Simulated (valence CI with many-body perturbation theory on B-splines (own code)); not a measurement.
Forbidden lines of Db22+

Calculated by configuration interaction combined with many-body perturbation theory (CI+MBPT): five valence electrons over a frozen Dirac-Fock core [Xe] 4f14 5d10, radial functions for each j: 7 s, 7 p, 7 d, 7 f, 4 g, 2 h, with the one-electron correlation potential Σ1, the two-electron term Σ2, the three-electron term Σ3, Breit, model QED; selected CI, second order for the rest, scaled by the run's own slope (own B-spline code, finite nucleus).

No measured spectrum was set against this ion. As an estimate, terms of the open shell hold to a few per cent of their energy, and close levels can change places; configurations with another count of f electrons can be misplaced by thousands of cm⁻¹. Core correlation moves these levels by up to 13000 cm⁻¹, and in measured spectra 5 to 20 % of such shifts remained as error; rates that hang on mixing are uncertain with them. Among the levels kept, up to 390 cm⁻¹ of a level comes from second order outside the variational space, and about a tenth of that is noise between levels of different J, which matters for small intervals. The start configuration was taken from a lighter ion of the sequence.

Lines 1 to 50 of 120 in falling wavelength, among levels below 19.463 eV, chosen from the decays that carry over 1 % of a level's rate. Wavelengths and rates use the calculated energies, so an error of 2000 cm⁻¹ moves a line at 856.5 nm by 17 % and its rate by three times that or more. Electric multipoles are in the length gauge, E1 and E2 with the static RPA response of the core. S is in atomic units (e²a₀⁴ for E2 and M2, e²a₀⁶ for E3), for M1 in squared Bohr magnetons. Weak lines are less certain than strong ones. Lines between different terms over intervals too small for the method are left out, as are lines whose strength nearly cancels. Where a level lies close to another of its J and parity, the split of strength between their lines is uncertain.

Levels are named by their leading jj configuration (3d3/2^4 stands for four electrons in 3d with j = 3/2), which in mixed levels can hold well under half, so a name can repeat and another be missing. Letters in brackets count levels of one name in rising energy.

```
λ vac (nm)                            Upper                            Lower  Type   A (s⁻¹)  S (a.u.)
      1147   (5f5/2^2 5f7/2 6s^2) J=7/2 [a]   (5f5/2^2 5f7/2 6s^2) J=9/2 [a]    M1  9.18e+00  4.11e+00
     856.5      (5f5/2^2 5f7/2 6s^2) J=15/2      (5f5/2^2 5f7/2 6s^2) J=13/2    M1  2.08e+01  7.76e+00
     837.5       (5f5/2 5f7/2^2 6s^2) J=1/2   (5f5/2 5f7/2^2 6s^2) J=3/2 [a]    M1  1.32e+01  5.76e-01
     809.8      (5f5/2 5f7/2^2 6s^2) J=15/2  (5f5/2 5f7/2^2 6s^2) J=13/2 [a]    M1  1.33e+01  4.19e+00
     769.9   (5f5/2^2 5f7/2 6s^2) J=9/2 [a]  (5f5/2^2 5f7/2 6s^2) J=11/2 [a]    M1  1.58e+01  2.67e+00
     755.4   (5f5/2^2 5f7/2 6s^2) J=9/2 [b]   (5f5/2^2 5f7/2 6s^2) J=7/2 [b]    M1  4.24e+01  6.77e+00
     726.9             (5f5/2^3 6s^2) J=5/2             (5f5/2^3 6s^2) J=3/2    M1  4.90e+00  4.18e-01
     576.3  (5f5/2 5f7/2^2 6s^2) J=13/2 [b]  (5f5/2 5f7/2^2 6s^2) J=11/2 [a]    M1  8.46e+00  8.40e-01
     551.4  (5f5/2 5f7/2^2 6s^2) J=11/2 [b]   (5f5/2 5f7/2^2 6s^2) J=9/2 [a]    M1  5.44e+01  4.06e+00
     549.8   (5f5/2^2 5f7/2 6s^2) J=3/2 [a]             (5f5/2^3 6s^2) J=5/2    M1  1.48e+01  3.65e-01
     549.8   (5f5/2^2 5f7/2 6s^2) J=5/2 [a]             (5f5/2^3 6s^2) J=5/2    M1  3.05e+01  1.13e+00
     549.6   (5f5/2^2 5f7/2 6s^2) J=3/2 [b]   (5f5/2^2 5f7/2 6s^2) J=5/2 [a]    M1  1.61e+01  3.96e-01
     549.6   (5f5/2^2 5f7/2 6s^2) J=3/2 [b]   (5f5/2^2 5f7/2 6s^2) J=3/2 [a]    M1  5.85e+01  1.44e+00
     549.4       (5f5/2^2 5f7/2 6s^2) J=1/2   (5f5/2^2 5f7/2 6s^2) J=3/2 [a]    M1  3.37e+01  4.14e-01
     548.6      (5f5/2^2 5f7/2 6s^2) J=13/2  (5f5/2^2 5f7/2 6s^2) J=11/2 [a]    M1  1.48e+02  1.27e+01
     543.9   (5f5/2^2 5f7/2 6s^2) J=5/2 [b]   (5f5/2^2 5f7/2 6s^2) J=5/2 [a]    M1  1.39e+01  4.98e-01
     525.9   (5f5/2 5f7/2^2 6s^2) J=7/2 [d]   (5f5/2 5f7/2^2 6s^2) J=5/2 [b]    M1  5.83e+01  2.51e+00
     498.5  (5f5/2^2 5f7/2 6s^2) J=11/2 [b]      (5f5/2^2 5f7/2 6s^2) J=13/2    M1  1.40e+01  7.70e-01
     490.2   (5f5/2^2 5f7/2 6s^2) J=7/2 [a]             (5f5/2^3 6s^2) J=5/2    M1  4.87e+00  1.70e-01
     454.2  (5f5/2 5f7/2^2 6s^2) J=11/2 [a]  (5f5/2^2 5f7/2 6s^2) J=11/2 [b]    M1  3.35e+01  1.40e+00
     435.1      (5f5/2 5f7/2^2 6s^2) J=17/2      (5f5/2 5f7/2^2 6s^2) J=15/2    M1  7.61e+01  4.18e+00
     423.2   (5f5/2 5f7/2^2 6s^2) J=3/2 [a]   (5f5/2^2 5f7/2 6s^2) J=5/2 [b]    M1  7.94e+01  8.93e-01
     395.2  (5f5/2^2 5f7/2 6s^2) J=11/2 [b]   (5f5/2^2 5f7/2 6s^2) J=9/2 [a]    M1  4.98e+01  1.37e+00
     383.8   (5f5/2 5f7/2^2 6s^2) J=9/2 [a]   (5f5/2^2 5f7/2 6s^2) J=7/2 [b]    M1  5.66e+01  1.19e+00
     364.3  (5f5/2 5f7/2^2 6s^2) J=13/2 [a]      (5f5/2^2 5f7/2 6s^2) J=13/2    M1  1.67e+02  4.19e+00
     359.7   (5f5/2 5f7/2^2 6s^2) J=7/2 [c]   (5f5/2 5f7/2^2 6s^2) J=7/2 [b]    M1  1.04e+02  1.43e+00
     359.6   (5f5/2 5f7/2^2 6s^2) J=7/2 [c]   (5f5/2 5f7/2^2 6s^2) J=9/2 [b]    M1  4.81e+01  6.64e-01
     356.6   (5f5/2 5f7/2^2 6s^2) J=9/2 [b]   (5f5/2^2 5f7/2 6s^2) J=9/2 [b]    M1  2.79e+02  4.69e+00
     356.5   (5f5/2 5f7/2^2 6s^2) J=7/2 [b]   (5f5/2^2 5f7/2 6s^2) J=9/2 [b]    M1  2.50e+01  3.36e-01
     355.6      (5f5/2 5f7/2^2 6s^2) J=15/2      (5f5/2^2 5f7/2 6s^2) J=15/2    M1  3.62e+02  9.64e+00
     352.9   (5f5/2^2 5f7/2 6s^2) J=7/2 [b]             (5f5/2^3 6s^2) J=5/2    M1  6.65e+02  8.67e+00
     351.8   (5f5/2 5f7/2^2 6s^2) J=7/2 [a]   (5f5/2^2 5f7/2 6s^2) J=7/2 [b]    M1  6.22e+01  8.03e-01
     334.5   (5f5/2^2 5f7/2 6s^2) J=9/2 [b]   (5f5/2^2 5f7/2 6s^2) J=9/2 [a]    M1  1.03e+02  1.43e+00
     324.9   (5f5/2 5f7/2^2 6s^2) J=5/2 [a]   (5f5/2^2 5f7/2 6s^2) J=3/2 [b]    M1  1.21e+02  9.24e-01
     323.1  (5f5/2 5f7/2^2 6s^2) J=11/2 [b]   (5f5/2^2 5f7/2 6s^2) J=9/2 [b]    M1  1.36e+02  2.04e+00
     313.1   (5f5/2^2 5f7/2 6s^2) J=3/2 [a]             (5f5/2^3 6s^2) J=3/2    M1  5.24e+02  2.38e+00
     313.0   (5f5/2^2 5f7/2 6s^2) J=5/2 [a]             (5f5/2^3 6s^2) J=3/2    M1  5.81e+02  3.97e+00
     312.7  (5f5/2 5f7/2^2 6s^2) J=13/2 [b]  (5f5/2 5f7/2^2 6s^2) J=13/2 [a]    M1  5.42e+01  8.60e-01
     302.5   (5f5/2 5f7/2^2 6s^2) J=7/2 [b]   (5f5/2^2 5f7/2 6s^2) J=5/2 [b]    M1  3.88e+02  3.19e+00
     301.9   (5f5/2 5f7/2^2 6s^2) J=7/2 [d]   (5f5/2 5f7/2^2 6s^2) J=7/2 [b]    M1  1.71e+02  1.40e+00
     299.0  (5f5/2^2 5f7/2 6s^2) J=11/2 [a]             (5f5/2^3 6s^2) J=9/2    M1  1.21e+03  1.44e+01
     294.2   (5f5/2 5f7/2^2 6s^2) J=9/2 [a]   (5f5/2^2 5f7/2 6s^2) J=7/2 [a]    M1  4.12e+02  3.89e+00
     290.9             (5f7/2^3 6s^2) J=9/2  (5f5/2 5f7/2^2 6s^2) J=11/2 [a]    M1  8.39e+01  7.66e-01
     287.8             (5f5/2^3 6s^2) J=5/2             (5f5/2^3 6s^2) J=9/2    E2  2.90e-01  3.07e-01
     281.3  (5f5/2 5f7/2^2 6s^2) J=11/2 [b]  (5f5/2^2 5f7/2 6s^2) J=11/2 [b]    M1  5.44e+02  5.39e+00
     279.7       (5f5/2 5f7/2^2 6s^2) J=1/2       (5f5/2^2 5f7/2 6s^2) J=1/2    M1  9.97e+01  1.62e-01
     279.6       (5f5/2 5f7/2^2 6s^2) J=1/2   (5f5/2^2 5f7/2 6s^2) J=3/2 [b]    M1  7.36e+02  1.19e+00
     275.0   (5f5/2 5f7/2^2 6s^2) J=7/2 [a]   (5f5/2^2 5f7/2 6s^2) J=7/2 [a]    M1  3.55e+02  2.19e+00
     274.8   (5f5/2^2 5f7/2 6s^2) J=3/2 [b]             (5f5/2^3 6s^2) J=5/2    M1  2.42e+02  7.46e-01
     274.3            (5f7/2^3 6s^2) J=15/2      (5f5/2 5f7/2^2 6s^2) J=15/2    M1  6.10e+02  7.47e+00
```

Time and hardware: the calculation behind this took 24 min on one thread of Intel Xeon at 2.3 GHz. The host was shared, so the time is rough.
